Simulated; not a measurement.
Nudged elastic band run: F₂H₆OW

Input:

```yaml
crystal:
  periodic: [false, false, false]
  atoms:
    - { symbol: W, position_ang: [0.210635, 0.118523, 0.188993] }
    - { symbol: F, position_ang: [-0.532775, -0.049005, 1.928801] }
    - { symbol: F, position_ang: [1.919098, -0.363748, -0.483143] }
    - { symbol: H, position_ang: [-0.502656, 1.354361, -0.704752] }
    - { symbol: H, position_ang: [-1.379273, -0.220039, -0.186753] }
    - { symbol: H, position_ang: [-0.297292, -1.433991, -0.124735] }
    - { symbol: H, position_ang: [-0.193141, -0.374851, -1.352838] }
    - { symbol: O, position_ang: [1.559729, 1.547488, 1.399055] }
    - { symbol: H, position_ang: [2.509608, 1.422518, 1.267277] }
    - { symbol: H, position_ang: [1.387969, 1.526446, 2.350794] }
basis:
  gaussian: { orbitals: def2-SVP }
hamiltonian:
  xc: pbe0
  dispersion: d4
neb:
  order_check: false
  images: 5
  f_tol: 0.03
  max_iterations: 60
  final_atoms:
    - { symbol: W, position_ang: [0.73599356, 0.0465514, -0.44550719] }
    - { symbol: F, position_ang: [0.38012775, 1.21438421, 2.97438221] }
    - { symbol: F, position_ang: [1.77476563, -1.3636531, -1.10844847] }
    - { symbol: H, position_ang: [-0.89025468, 0.34232471, -0.76390334] }
    - { symbol: H, position_ang: [-0.30955407, 0.15690314, 0.87323338] }
    - { symbol: H, position_ang: [-0.2890885, -1.23529537, -0.12631812] }
    - { symbol: H, position_ang: [0.31118778, 1.00174786, -1.76734668] }
    - { symbol: O, position_ang: [1.6681207, 1.21089021, 0.66016781] }
    - { symbol: H, position_ang: [1.47741373, 1.41510251, 1.59596988] }
    - { symbol: H, position_ang: [-0.1768099, 0.73874642, 2.39046952] }
  initial_path:
    images:
      - { positions_ang: [[0.210635, 0.118523, 0.188993], [-0.532775, -0.049005, 1.928801], [1.919098, -0.363748, -0.483143], [-0.502656, 1.354361, -0.704752], [-1.379273, -0.220039, -0.186753], [-0.297292, -1.433991, -0.124735], [-0.193141, -0.374851, -1.352838], [1.559729, 1.547488, 1.399055], [2.509608, 1.422518, 1.267277], [1.387969, 1.526446, 2.350794]] }
      - { positions_ang: [[0.14471115, 0.06756318, 0.13136596], [-0.37426261, 0.01699657, 2.02164624], [1.90003742, -0.25409518, -0.29699444], [-0.32915366, 1.46279379, -0.51221903], [-1.4882673, -0.15801061, -0.13747519], [-0.19556937, -1.53878477, -0.03003105], [-0.10620403, -0.30913655, -1.46756785], [1.52853627, 1.54910176, 1.14569127], [2.39912825, 1.32998639, 1.25423685], [1.20294588, 1.36128742, 2.17404625]] }
      - { positions_ang: [[0.0787873, 0.01660335, 0.07373891], [-0.21575021, 0.08299814, 2.11449148], [1.88097684, -0.14444236, -0.11084588], [-0.15565132, 1.57122658, -0.31968607], [-1.5972616, -0.09598222, -0.08819739], [-0.09384674, -1.64357853, 0.06467289], [-0.01926706, -0.24342211, -1.5822977], [1.49734354, 1.55071552, 0.89232754], [2.2886485, 1.23745477, 1.24119671], [1.01792275, 1.19612885, 1.99729851]] }
      - { positions_ang: [[0.01286346, -0.03435647, 0.01611187], [-0.05723782, 0.14899971, 2.20733671], [1.86191626, -0.03478954, 0.07530267], [0.01785102, 1.67965936, -0.1271531], [-1.7062559, -0.03395383, -0.03891958], [0.0078759, -1.7483723, 0.15937684], [0.06766991, -0.17770766, -1.69702756], [1.46615081, 1.55232929, 0.63896381], [2.17816875, 1.14492316, 1.22815656], [0.83289963, 1.03097027, 1.82055076]] }
      - { positions_ang: [[0.25390682, -0.00738718, -0.13776115], [0.08855071, 0.50412788, 2.46301855], [1.83286605, -0.47774406, -0.31928104], [-0.28485088, 1.23388115, -0.33940318], [-1.24068862, 0.02966516, 0.26513141], [-0.09111224, -1.57734665, 0.06414518], [0.14884253, 0.21544418, -1.72046726], [1.5334741, 1.43851626, 0.64603181], [1.94458374, 1.23498294, 1.350761], [0.49632979, 0.93356232, 2.01052368]] }
      - { positions_ang: [[0.49495019, 0.01958211, -0.29163417], [0.23433923, 0.85925604, 2.71870038], [1.80381584, -0.92069858, -0.71386476], [-0.58755278, 0.78810293, -0.55165326], [-0.77512135, 0.09328415, 0.5691824], [-0.19010037, -1.40632101, -0.03108647], [0.23001515, 0.60859602, -1.74390697], [1.6007974, 1.32470324, 0.65309981], [1.71099873, 1.32504273, 1.47336544], [0.15975995, 0.83615437, 2.2004966]] }
      - { positions_ang: [[0.73599356, 0.0465514, -0.44550719], [0.38012775, 1.21438421, 2.97438221], [1.77476563, -1.3636531, -1.10844847], [-0.89025468, 0.34232471, -0.76390334], [-0.30955407, 0.15690314, 0.87323338], [-0.2890885, -1.23529537, -0.12631812], [0.31118778, 1.00174786, -1.76734668], [1.6681207, 1.21089021, 0.66016781], [1.47741373, 1.41510251, 1.59596988], [-0.1768099, 0.73874642, 2.39046952]] }
```

Command:

```bash
$ dft run input.yaml --threads 2 --pin off --max-ram 3072MiB --backend cpu --events-out ev --progress --plain --runs-dir out
```

Output, in part (warnings, iteration lines, the closing report on the highest movable image, with atoms numbered from 0):

```
NEB end point (image 0): max|allowed force component| = 1.816e-2 eV/Å (the criterion of neb.relax_end_points is 1.000e-2)
NEB end point (image 6): max|allowed force component| = 1.444e-2 eV/Å (the criterion of neb.relax_end_points is 1.000e-2)
NEB iter   1: max|band force component| = 1.407e2 eV/Å  barrier→ = 22.1417 eV  barrier← = 21.6951 eV  Δτ_max = 0.1994 Å  (247 SCF iters)
NEB iter   2: max|band force component| = 7.520e1 eV/Å  barrier→ = 11.4238 eV  barrier← = 10.9772 eV  Δτ_max = 0.2000 Å  (218 SCF iters)
NEB iter   3: max|band force component| = 2.840e1 eV/Å  barrier→ = 4.7108 eV  barrier← = 4.2642 eV  Δτ_max = 0.2000 Å  (191 SCF iters)
NEB iter   4: max|band force component| = 1.061e1 eV/Å  barrier→ = 2.7667 eV  barrier← = 2.3200 eV  Δτ_max = 0.2000 Å  (189 SCF iters)
NEB iter   5: max|band force component| = 3.804e0 eV/Å  barrier→ = 2.2412 eV  barrier← = 1.7946 eV  Δτ_max = 0.2000 Å  (189 SCF iters)
NEB iter   6: max|band force component| = 2.736e0 eV/Å  barrier→ = 1.8746 eV  barrier← = 1.4279 eV  Δτ_max = 0.2000 Å  (189 SCF iters)
NEB iter   7: max|band force component| = 6.109e0 eV/Å  barrier→ = 2.0194 eV  barrier← = 1.5727 eV  Δτ_max = 0.1008 Å  (186 SCF iters)
NEB iter   8: max|band force component| = 4.098e0 eV/Å  barrier→ = 1.5791 eV  barrier← = 1.1325 eV  Δτ_max = 0.0998 Å  (179 SCF iters)
NEB iter   9: max|band force component| = 2.153e0 eV/Å  barrier→ = 1.4317 eV  barrier← = 0.9851 eV  Δτ_max = 0.0999 Å  (192 SCF iters)
NEB iter  10: max|band force component| = 8.407e-1 eV/Å  barrier→ = 1.2181 eV  barrier← = 0.7714 eV  Δτ_max = 0.1991 Å  (170 SCF iters)
NEB iter  11: max|band force component| = 6.336e-1 eV/Å  barrier→ = 1.2005 eV  barrier← = 0.7538 eV  Δτ_max = 0.1991 Å  (177 SCF iters)
NEB iter  12: max|band force component| = 1.474e0 eV/Å  barrier→ = 1.1659 eV  barrier← = 0.7193 eV  Δτ_max = 0.1003 Å  (171 SCF iters)
NEB iter  13: max|band force component| = 6.025e-1 eV/Å  barrier→ = 1.1662 eV  barrier← = 0.7195 eV  Δτ_max = 0.1969 Å  (176 SCF iters)
NEB iter  14: max|band force component| = 1.048e0 eV/Å  barrier→ = 1.1783 eV  barrier← = 0.7316 eV  Δτ_max = 0.1010 Å  (182 SCF iters)
NEB iter  15: max|band force component| = 1.186e0 eV/Å  barrier→ = 1.1859 eV  barrier← = 0.7393 eV  Δτ_max = 0.0509 Å  (170 SCF iters)
NEB iter  16: max|band force component| = 4.589e-1 eV/Å  barrier→ = 1.1751 eV  barrier← = 0.7285 eV  CI = image 4  Δτ_max = 0.0996 Å  (167 SCF iters)
NEB iter  17: max|band force component| = 1.962e-1 eV/Å  barrier→ = 1.1707 eV  barrier← = 0.7241 eV  CI = image 4  Δτ_max = 0.0628 Å  (172 SCF iters)
NEB iter  18: max|band force component| = 1.645e-1 eV/Å  barrier→ = 1.1674 eV  barrier← = 0.7207 eV  CI = image 4  Δτ_max = 0.1992 Å  (171 SCF iters)
NEB iter  19: max|band force component| = 1.980e-1 eV/Å  barrier→ = 1.1638 eV  barrier← = 0.7172 eV  CI = image 4  Δτ_max = 0.1009 Å  (169 SCF iters)
NEB iter  20: max|band force component| = 2.237e-1 eV/Å  barrier→ = 1.1612 eV  barrier← = 0.7145 eV  CI = image 4  Δτ_max = 0.0501 Å  (171 SCF iters)
NEB iter  21: max|band force component| = 2.536e-1 eV/Å  barrier→ = 1.1578 eV  barrier← = 0.7111 eV  CI = image 4  Δτ_max = 0.0252 Å  (169 SCF iters)
NEB iter  22: max|band force component| = 9.620e-2 eV/Å  barrier→ = 1.1571 eV  barrier← = 0.7105 eV  CI = image 4  Δτ_max = 0.0504 Å  (177 SCF iters)
NEB iter  23: max|band force component| = 1.191e-1 eV/Å  barrier→ = 1.1573 eV  barrier← = 0.7106 eV  CI = image 4  Δτ_max = 0.0251 Å  (174 SCF iters)
NEB iter  24: max|band force component| = 1.016e-1 eV/Å  barrier→ = 1.1569 eV  barrier← = 0.7103 eV  CI = image 4  Δτ_max = 0.0251 Å  (175 SCF iters)
NEB iter  25: max|band force component| = 6.719e-2 eV/Å  barrier→ = 1.1563 eV  barrier← = 0.7097 eV  CI = image 4  Δτ_max = 0.0250 Å  (176 SCF iters)
NEB iter  26: max|band force component| = 6.399e-2 eV/Å  barrier→ = 1.1558 eV  barrier← = 0.7092 eV  CI = image 4  Δτ_max = 0.0251 Å  (178 SCF iters)
NEB iter  27: max|band force component| = 3.131e-2 eV/Å  barrier→ = 1.1552 eV  barrier← = 0.7086 eV  CI = image 4  Δτ_max = 0.0494 Å  (176 SCF iters)
NEB iter  28: max|band force component| = 6.772e-2 eV/Å  barrier→ = 1.1542 eV  barrier← = 0.7076 eV  CI = image 4  Δτ_max = 0.0250 Å  (176 SCF iters)
NEB iter  29: max|band force component| = 3.326e-2 eV/Å  barrier→ = 1.1536 eV  barrier← = 0.7069 eV  CI = image 4  Δτ_max = 0.0251 Å  (177 SCF iters)
NEB iter  30: max|band force component| = 4.388e-2 eV/Å  barrier→ = 1.1528 eV  barrier← = 0.7062 eV  CI = image 4  Δτ_max = 0.0125 Å  (177 SCF iters)
NEB iter  31: max|band force component| = 3.428e-2 eV/Å  barrier→ = 1.1524 eV  barrier← = 0.7058 eV  CI = image 4  Δτ_max = 0.0125 Å  (179 SCF iters)
NEB iter  32: max|band force component| = 3.433e-2 eV/Å  barrier→ = 1.1520 eV  barrier← = 0.7054 eV  CI = image 4  Δτ_max = 0.0063 Å  (182 SCF iters)
NEB iter  33: max|band force component| = 3.133e-2 eV/Å  barrier→ = 1.1518 eV  barrier← = 0.7052 eV  CI = image 4  Δτ_max = 0.0063 Å  (147 SCF iters)
NEB iter  34: max|band force component| = 2.540e-2 eV/Å  barrier→ = 1.1516 eV  barrier← = 0.7050 eV  CI = image 4  Δτ_max = 0.0000 Å  (294 SCF iters)
Total energy: -9390.55460238 eV, -345.0965164909 hartree
Atom 0 at     0.494452     0.106104    -0.269217 Å, force     0.002504    -0.007710     0.003731 eV/Å
Atom 1 at    -0.189421     0.871148     3.041033 Å, force    -0.004407     0.006118    -0.003689 eV/Å
Atom 2 at     1.798131    -0.932360    -1.230660 Å, force     0.000497     0.001662    -0.004232 eV/Å
Atom 3 at    -0.866005     1.000238    -0.705162 Å, force    -0.002551     0.000888     0.004614 eV/Å
Atom 4 at    -1.023298    -0.243261     0.374790 Å, force     0.005104    -0.004238     0.000960 eV/Å
Atom 5 at     0.160574    -1.478199     0.156390 Å, force     0.002815    -0.000637    -0.004036 eV/Å
Atom 6 at     0.423164     0.666910    -1.841313 Å, force    -0.003467     0.003565     0.004617 eV/Å
Atom 7 at     1.432456     1.206110     0.904176 Å, force     0.004330     0.008559    -0.002428 eV/Å
Atom 8 at     2.196425     0.941989     1.438806 Å, force    -0.002546    -0.014322     0.001388 eV/Å
Atom 9 at     0.255425     1.389022     2.413858 Å, force    -0.002279     0.006114    -0.000925 eV/Å
Dipole moment:     0.314937     0.316328     0.165800 e Å
```

The forces met the threshold. A vibrational analysis at the climbing image gives one clearly imaginary mode, 165i cm⁻¹, and a faint second one (22i cm⁻¹) that may be numerical noise or a soft torsion: probably a first-order saddle point. The orbitals stay closed-shell, which can raise the energy where a bond breaks towards radicals; this wasn't checked here.

Final band (atoms are numbered from 1 in the order of the input):

| image | path coordinate (Å) | energy (eV) | W1–F2 (Å) | O8–H10 (Å) | F2–H10 (Å) |
| --- | --- | --- | --- | --- | --- |
| 0 | 0.00 | 0.00 | 1.90 | 0.97 | 2.52 |
| 1 | 1.36 | 0.17 | 1.89 | 0.96 | 3.07 |
| 2 | 2.71 | 0.25 | 1.96 | 0.98 | 1.79 |
| 3 | 4.07 | 0.79 | 2.76 | 1.72 | 0.95 |
| 4 | 5.43 | 1.15 | 3.47 | 1.92 | 0.93 |
| 5 | 6.52 | 0.95 | 3.61 | 2.36 | 0.92 |
| 6 | 7.60 | 0.45 | 3.63 | 2.57 | 0.94 |

Time of the run: 12 min on 2 threads of Intel(R) Xeon(R) Platinum 8488C (Sapphire Rapids), with other jobs on the host, peak memory 0.25 GiB.
